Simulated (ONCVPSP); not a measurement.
**Building the ONCV potential for Pb (Z = 82) (PW91, non-relativistic).**

Input for ONCVPSP 4.0.1:

```
# ATOM AND REFERENCE CONFIGURATION
# atsym  z   nc   nv     iexc    psfile
  Pb 82.00   11    3  -109134      upf
#
#   n    l    f
    1    0    2.00
    2    0    2.00
    2    1    6.00
    3    0    2.00
    3    1    6.00
    3    2   10.00
    4    0    2.00
    4    1    6.00
    4    2   10.00
    4    3   14.00
    5    0    2.00
    5    1    6.00
    5    2   10.00
    6    0    2.00
#
# PSEUDOPOTENTIAL AND OPTIMIZATION
# lmax
    2
#
#   l,   rc,      ep,       ncon, nbas, qcut
    0    2.35    0.00    5    9    3.20
    1    1.00    0.00    4    8    6.70
    2    1.55    0.00    4    8    8.00
#
# LOCAL POTENTIAL
# lloc, lpopt,  rc(5),   dvloc0
    4    5    0.80    0.00
#
# VANDERBILT-KLEINMAN-BYLANDER PROJECTORs
# l, nproj, debl
    0    2    0.30
    1    2    2.20
    2    2    3.90
#
# MODEL CORE CHARGE
# icmod, fcfact, rcfact
    0    0.00    0.00
#
# LOG DERIVATIVE ANALYSIS
# epsh1, epsh2, depsh
   -5.00    5.00    0.04
#
# OUTPUT GRID
# rlmax, drl
    6.00    0.01
#
# TEST CONFIGURATIONS
# ncnf
    4
# nvcnf
#   n    l    f
    4
    5    1    6.00
    5    2   10.00
    6    0    2.00
    6    1    2.00
#
    4
    5    1    6.00
    5    2   10.00
    6    0    2.00
    6    1    1.00
#
    3
    5    1    6.00
    5    2   10.00
    6    0    1.00
#
    4
    5    1    6.00
    5    2    9.00
    6    0    2.00
    6    1    2.00
#
```

Command:

```bash
oncvpspnr.x < Pb.dat > Pb.out
```

Output (shortened: citation, most of the input echo, consistency checks and plot data are left out):

```
ONCVPSP  (Optimized Norm-Conservinng Vanderbilt PSeudopotential)
scalar-relativistic version 4.0.1

#   n    l    f        energy (Ha)
    1    0    2.00    -2.9038451E+03
    2    0    2.00    -4.8974293E+02
    2    1    6.00    -4.7165392E+02
    3    0    2.00    -1.1719930E+02
    3    1    6.00    -1.0858831E+02
    3    2   10.00    -9.2507065E+01
    4    0    2.00    -2.6402516E+01
    4    1    6.00    -2.2622514E+01
    4    2   10.00    -1.5642196E+01
    4    3   14.00    -6.1874737E+00
    5    0    2.00    -4.8105095E+00
    5    1    6.00    -3.5438888E+00
    5    2   10.00    -1.4996044E+00
    6    0    2.00    -8.8511768E-01

Reference configufation results
  iterations    23
  all-electron total energy (Ha)   -1.95287146D+04

Begin loop to  construct optimized pseudo wave functions
and semi-local pseudopoentials for all angular momenta

WARNING wellstate: negative energy specified for n= 7 l=  0
WARNING scattering state with energy  0.25000000
WARNING will be used for the first projector

   Wellstate for l =  0  n =  8
     eigenvalue =   0.2500
     asymptotic potential =   0.7500
     half-point radius =  6.8796

Calculating optimized projector #   1

 for l=   0

    Fraction of norm inside rc  0.507670
    Optimizing pswf for qcut=   3.19 a_B^-1,  ecut=   5.09 Ha
    Residual kinetic energy error=  1.10D-03 Ha
 ERROR pspot:  first pseudo wave function has node,          program will stop
 ERROR pspot: try changing psp parameters for this l
```

oncvpspnr.x prints “scalar-relativistic version” in its banner although the run is non-relativistic.

The run stopped because the optimised pseudo-wave of the first projector has a node, so the radial equation cannot be inverted for a potential.

The run took about 0.29 s on one core of a shared server CPU.
